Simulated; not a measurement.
All-electron atom: Zn4+ in [Ar] 3d8.

Calculated with a radial shooting solver on a logarithmic mesh with Libxc functionals: Dirac Kohn-Sham, PBEsol, spin-unpolarised, spherical densities, finite nucleus; open shells fill j = l - 1/2 first; Fermi nuclear charge, rms radius 3.9283 fm.

Energy parts (hartree):
part                       energy
total                 -1789.87276
kinetic                1823.15671
electron-nucleus      -4256.89104
Hartree                 712.04650
exchange-correlation    -68.18493

Orbitals (lengths in bohr, moments of r in powers of bohr; r(90%) holds 90 % of the orbital's charge):
1s1/2: occ. 2; eigenvalue (hartree) -352.1299; r(90%) 0.0899; <r^4> 0.00002989; <1/r> 30.21; <r^2> 0.003409; small-component weight 1.17e-02
2s1/2: occ. 2; eigenvalue (hartree) -45.01470; r(90%) 0.350; <r^4> 0.006339; <1/r> 6.616; <r^2> 0.06039; small-component weight 2.23e-03
2p1/2: occ. 2; eigenvalue (hartree) -39.94955; r(90%) 0.321; <r^4> 0.004520; <1/r> 6.575; <r^2> 0.04722; small-component weight 2.22e-03
2p3/2: occ. 4; eigenvalue (hartree) -39.07371; r(90%) 0.326; <r^4> 0.004787; <1/r> 6.418; <r^2> 0.04874; small-component weight 2.18e-03
3s1/2: occ. 2; eigenvalue (hartree) -7.14178; r(90%) 1.00; <r^4> 0.4356; <1/r> 2.122; <r^2> 0.5213; small-component weight 5.11e-04
3p1/2: occ. 2; eigenvalue (hartree) -5.52682; r(90%) 1.06; <r^4> 0.5388; <1/r> 2.000; <r^2> 0.5606; small-component weight 4.66e-04
3p3/2: occ. 4; eigenvalue (hartree) -5.40961; r(90%) 1.07; <r^4> 0.5691; <1/r> 1.963; <r^2> 0.5763; small-component weight 4.56e-04
3d3/2: occ. 4; eigenvalue (hartree) -2.70233; r(90%) 1.29; <r^4> 1.217; <1/r> 1.671; <r^2> 0.7428; small-component weight 3.46e-04
3d5/2: occ. 4; eigenvalue (hartree) -2.68654; r(90%) 1.29; <r^4> 1.241; <1/r> 1.662; <r^2> 0.7502; small-component weight 3.44e-04

The highest occupied level is 3d5/2 at -73.104 eV. The density falls to 0.001 e/bohr^3 at r = 2.41 bohr. The electron density at the nucleus is 2.502e+04 e/bohr^3. For comparison, the ionisation energy in NIST's Atomic Spectra Database is 83 eV (semi-empirical). In exact Kohn-Sham theory the highest level is minus the ionisation energy, but local and semilocal functionals leave it too shallow, through self-interaction and a potential that decays too fast; potentials with the right tail come closer.

Beside tabulated values, note that spin-unpolarised runs miss the spin-polarisation part of the exchange energy of open shells.

Cost: the calculation behind this took 0.08 s on one thread (processor not recorded).
